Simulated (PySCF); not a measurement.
PySCF was given this input:
```python
from pyscf import gto, scf, dft, solvent

mol = gto.M(
    atom='''
Si    0.06043641   -0.04529054    1.06507755
Cl    1.16534857    1.41983542   -0.44651663
Cl   -1.21511973   -1.38253733   -0.43060606
''',
    basis='6-31g*',
    charge=-1,
    spin=1,
    verbose=3,
)

mf = dft.UKS(mol)
mf.xc = 'pbe0'
mf = mf.ddCOSMO()
mf.with_solvent.eps = 2.3741
mf.kernel()
```

Question: What does this run give for the <S^2>, nuclear repulsion energy, Mulliken (on the basis functions themselves) charges in atom order, number of basis functions, total energy, HOMO energy?

Answer: 
| Quantity | Value |
|---|---|
| <S^2> | 0.755 |
| nuclear repulsion energy | 147.5401 Eh |
| Mulliken (on the basis functions themselves) charges in atom order | Si1 0.12, Cl2 -0.56, Cl3 -0.56 |
| number of basis functions | 54 |
| total energy | -1209.561541 Ha |
| HOMO energy | -2.53 eV |

These values belong to the state on which the SCF converged, which isn't shown to be the lowest.
